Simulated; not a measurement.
All-electron atom: Mo XXXII in [Ne] 3s1 (the NIST ground configuration).

Calculated with a radial shooting solver on a logarithmic mesh with Libxc functionals: Dirac Kohn-Sham, BLYP, spin-unpolarised, spherical densities, finite nucleus; Fermi nuclear charge, rms radius 4.4091 fm.

Energy parts (hartree):
part                       energy
total                 -3308.01053
kinetic                3450.24903
electron-nucleus      -7134.91109
Hartree                 449.24849
exchange-correlation    -72.59696

Orbitals (lengths in bohr, moments of r in powers of bohr; r(max) is where P^2 peaks; r(90%) holds 90 % of the orbital's charge):
orbital  occ.  eigenvalue (hartree)      <r^4>      <r>   r(max)  r(90%)
1s1/2       2             -790.8222  7.177e-06  0.03514  0.02286  0.0629
2s1/2       2             -161.7589   0.001206   0.1505   0.1285   0.232
2p1/2       2             -154.3584  0.0007866   0.1280  0.09982   0.209
2p3/2       4             -150.2802  0.0008745   0.1323   0.1035   0.214
3s1/2       1             -64.80538    0.03360   0.3654   0.3470   0.530

The highest occupied level is 3s1/2 at -1763.4 eV. For comparison, the ionisation energy in NIST's Atomic Spectra Database is 1790.9 eV (semi-empirical). In exact Kohn-Sham theory the highest level is minus the ionisation energy, but local and semilocal functionals leave it too shallow, through self-interaction and a potential that decays too fast; potentials with the right tail come closer. The density falls to 0.001 e/bohr^3 at r = 0.88 bohr.

Beside tabulated values, note that spin-unpolarised runs miss the spin-polarisation part of the exchange energy of open shells.

The calculation behind this took 0.04 s of wall time on one thread (processor not recorded).
